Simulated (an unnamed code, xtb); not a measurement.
# Two isomers of C4H8AlNS

We compare I, `C#[C][Al]([NH]C)[S]C`, a singlet, with II, `[NH3+][AlH2-][c]1cccs1`, a singlet. Both are isolated molecules in the gas phase, relaxed with r2SCAN-D4/def2-SVP; the shapes shown needn't be the lowest conformers.

I (Å):

```xyz
15

C    -0.1200    3.0489    0.2403
C     0.0334    1.8939   -0.1398
C     3.0917    0.2177   -1.2399
C    -2.8489   -0.1864   -0.2308
Al    0.2394    0.0860   -0.7274
N     1.8343   -0.5075   -1.2197
S    -1.4697   -1.2660   -0.7956
H    -0.2486    4.0645    0.5733
H     1.9443   -1.4686   -1.5361
H     3.8539   -0.2359   -0.5784
H     3.5299    0.2793   -2.2541
H     2.9376    1.2517   -0.8922
H    -2.5018    0.8197    0.0436
H    -3.3215   -0.6555    0.6431
H    -3.5871   -0.1053   -1.0405
```

II (Å):

```
atom    x (Å)    y (Å)    z (Å)
   C   1.2977  -0.4129   0.5926
   C  -0.0534  -0.5645   0.8808
   C  -0.8732  -0.8780  -0.2419
   C  -0.1507  -0.9648  -1.4111
  Al   2.7903   0.1367   1.7628
   N   2.8630   2.1170   1.1716
   S   1.5217  -0.6760  -1.1143
   H   1.9850   2.5925   1.3952
   H   3.6232   2.6620   1.5859
   H   2.9701   2.1648   0.1546
   H   2.4147   0.2872   3.3127
   H   4.2620  -0.3228   1.3278
   H  -0.4477  -0.4568   1.8961
   H  -1.9531  -1.0387  -0.1919
   H  -0.5127  -1.1980  -2.4134
```

**Question.** Estimate E(II) − E(I) at the level CCSD(T)/def2-SVP + ΔMP2/def2-TZVPP.

**Answer.** Calculated at CCSD(T)/def2-SVP + ΔMP2/def2-TZVPP: E(II) − E(I) = −2.0 kcal/mol, so structure II lies lower.

Level by level:

```
                             level            geometry  E(II) − E(I) (kcal/mol)  departure from the last row (kcal/mol)  job, with rough time for the two
                r2SCAN-D4/def2-SVP  r2SCAN-D4/def2-SVP                      −9.7                                    −7.7                optimisation, 98 s
                       HF/def2-SVP  r2SCAN-D4/def2-SVP                      +6.7                                    +8.7           part of the CCSD(T) run
                      MP2/def2-SVP  r2SCAN-D4/def2-SVP                      −8.2                                    −6.1           part of the CCSD(T) run
                  CCSD(T)/def2-SVP  r2SCAN-D4/def2-SVP                      −5.2                                    −3.1                      single point
CCSD(T)/def2-SVP + ΔMP2/def2-TZVPP  r2SCAN-D4/def2-SVP                      −2.0                                                        single point, 67 s
```

As drawn, II has 3 C∷C, 2 C∷S, 2 N–H, 2 Al–H in place of 1 C≡C, 1 C–N, 1 Al–S, 1 C–S, 4 C–H (∷ is an aromatic bond). Structure I has no ring, II a 5-membered ring (with an aromatic ring).

HF/def2-SVP puts the two in the other order. The largest departure from CCSD(T)/def2-SVP + ΔMP2/def2-TZVPP is that of HF/def2-SVP, 8.7 kcal/mol. Levels run at GFN2-xTB geometries aren't shown. The last row adds to CCSD(T) the change of the MP2 difference between the two basis sets, here +3.1 kcal/mol, a large step that makes the value less sure.

With thermal terms from frequencies at re-optimised GFN2-xTB minima (ideal gas, soft modes damped towards free rotors, one conformer each, 298.15 K, 1 atm): the zero-point term adds −3.5 kcal/mol; ΔH is −6.4 and ΔG −4.0 kcal/mol.

The correlated steps freeze 15 core orbitals. Codes used: unnamed code, xtb 6.7.1; the last row on 4 threads of Arm Neoverse V1 on a shared host.
